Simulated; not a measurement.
A set of 12 reactions (redistribution), with CCSD(T)/CBS values in kJ/mol:

```json
{"reaction": "`[F][AlH][SeH]` + `CC(C)[NH][AlH][Cl]` → `[F][Al]([Cl])[SeH]` + `CC(C)[NH][AlH2]`", "ΔE": "11.6"}
{"reaction": "`[F][AlH][SeH]` + `CO[SiH](O)F` → `C[O][AlH][SeH]` + `O[SiH](F)F`", "ΔE": "9.8"}
{"reaction": "`C[Se][SnH3]` + `[CH3][AlH][SiH2]S` → `C[Se][SiH2]S` + `[CH3][AlH][SnH3]`", "ΔE": "-36.8"}
{"reaction": "`[SiH3][AlH][Br]` + `[SiH3]O[SiH3]` → `[SiH3][O][AlH][Br]` + `[SiH3][SiH3]`", "ΔE": "-56.7"}
{"reaction": "`O[SiH2][SiH](O)[SiH3]` + `O[CH2][GeH3]` → `OC[SiH](O)[SiH3]` + `O[SiH2][GeH3]`", "ΔE": "-30.5"}
{"reaction": "`O[SiH](Cl)O[Si](O)(F)F` + `C#[C][Zr]([OH])([F])[Cl]` → `O[SiH](O)O[Si](O)(F)F` + `C#[C][Zr]([F])([Cl])[Cl]`", "ΔE": "-32.5"}
{"reaction": "`[SiH3][AlH][Br]` + `[F][Al]([F])[S][AlH2]` → `[AlH2][S][AlH][SiH3]` + `[F][Al]([F])[Br]`", "ΔE": "23.2"}
{"reaction": "`N[SiH](N)O` + `C[O][Zn][O][SiH3]` → `CO[SiH](N)O` + `[NH2][Zn][O][SiH3]`", "ΔE": "-35.1"}
{"reaction": "`BC([SiH3])BCl` + `[OH][GeH]([OH])[SiH3]` → `BC([SiH3])B[SiH3]` + `[OH][GeH]([OH])[Cl]`", "ΔE": "35.8"}
{"reaction": "`C[CH2][Mg][CH3]` + `[NH2][Al]([OH])[SH]` → `[CH3][Mg][NH2]` + `C[CH2][Al]([OH])[SH]`", "ΔE": "3.3"}
{"reaction": "`N[SiH2]O[SiH](N)Cl` + `B[SiH2]C` → `B[SiH](N)Cl` + `C[SiH2]O[SiH2]N`", "ΔE": "22.1"}
{"reaction": "`C[S][SnH2][Cl]` + `CO[SiH2]S` → `C[O][SnH]([Cl])[S]C` + `[SiH3]S`", "ΔE": "65.2"}
```

Gas-phase electronic energies from the program, PBE0-D4/def2-TZVP geometries. CBS: MP2 limit from def2 TZ/QZ plus the TZ coupled-cluster correction, frozen cores. This one scheme is used for every species. DFT in def2-TZVPP. B3LYP here is the variant with VWN-RPA as its local correlation; programs differ in this. Elements past krypton have def2 core potentials. For Br, Ge, Mg, Se, Sn, Zr outer-core shells are correlated without core-valence functions, which leaves a few kJ/mol of doubt a bond. Scalar relativity is left out up to krypton. Each species was taken in one conformer, which may not be the lowest. Close contacts that the SMILES don't draw, and that count in the energies: Al···F 1.99 Å in `[F][Al]([F])[S][AlH2]`; H···Al 2.01 Å in `[AlH2][S][AlH][SiH3]`; Cl···B 2.18 Å in `B[SiH](N)Cl`.

(1) Give the mean, mean absolute and largest difference (level minus CCSD(T)/CBS, kJ/mol) for: PBE-D4, r2SCAN-D4, B3LYP-D4, PBE, r2SCAN, PBE0, B3LYP, MP2/def2-TZVPP, SCS-MP2/def2-TZVPP, CCSD/def2-TZVPP, MP2/def2-QZVPP, SCS-MP2/def2-QZVPP, MP2/CBS(def2), CCSD/CBS(def2). (Best estimate.)

The largest T1 diagnostic in the set is 0.017, for `C#[C][Zr]([OH])([F])[Cl]` (customary mark 0.02).

CCSD(T)/CBS is a level of theory with its own doubt, and the functionals carry their triple-zeta basis error, so these figures describe this set and don't rank the functionals.

Results:

(1) Computed: 
```
             level  mean  mean absolute  largest
            PBE-D4  -2.7            4.4    -22.2
         r2SCAN-D4  -2.3            3.0    -11.3
          B3LYP-D4  -0.3            1.5      3.8
               PBE  -1.7            4.3    -25.5
            r2SCAN  -2.0            3.1    -12.3
              PBE0  -0.3            2.8    -14.3
             B3LYP   1.4            3.6      8.8
    MP2/def2-TZVPP  -1.6            2.5     -7.5
SCS-MP2/def2-TZVPP   0.1            1.5      4.8
   CCSD/def2-TZVPP   1.2            2.0      8.9
    MP2/def2-QZVPP  -1.5            1.9     -6.6
SCS-MP2/def2-QZVPP   0.3            1.0      2.5
     MP2/CBS(def2)  -1.4            1.7     -6.6
    CCSD/CBS(def2)   1.4            1.5      6.3
```

Wall times of runs on species here (4 to 15 atoms): PBE-D4/def2-TZVPP single point (46 runs), 1.1 to 23 s each on 2 to 4 threads, plus one NVIDIA H100 GPU for 6 of the runs; r2SCAN-D4/def2-TZVPP single point (46 runs), 1.8 to 13 s each on 2 to 4 threads, plus one NVIDIA H100 GPU for 6 of the runs; B3LYP-D4/def2-TZVPP single point (46 runs), 1.8 to 16 s each on 2 to 4 threads, plus one NVIDIA H100 GPU for 6 of the runs; MP2/def2-QZVPP single point (42 runs), 3.4 to 48 s each on 2 to 4 threads, plus one NVIDIA H100 GPU for 7 of the runs; PBE0-D4/def2-TZVP relaxation (46 runs), 6 s to 2.3 min each on 2 to 4 threads, plus one NVIDIA H100 GPU for 8 of the runs; PBE0-D4/def2-TZVP vibrational analysis (34 runs), 20 s to 5.9 min each on 2 to 4 threads, plus one NVIDIA H100 GPU for 4 of the runs. They ran on various AMD EPYC, Arm Neoverse and Intel Xeon processors (where recorded). Some hosts and some GPUs were shared with other jobs. The program was a development build.
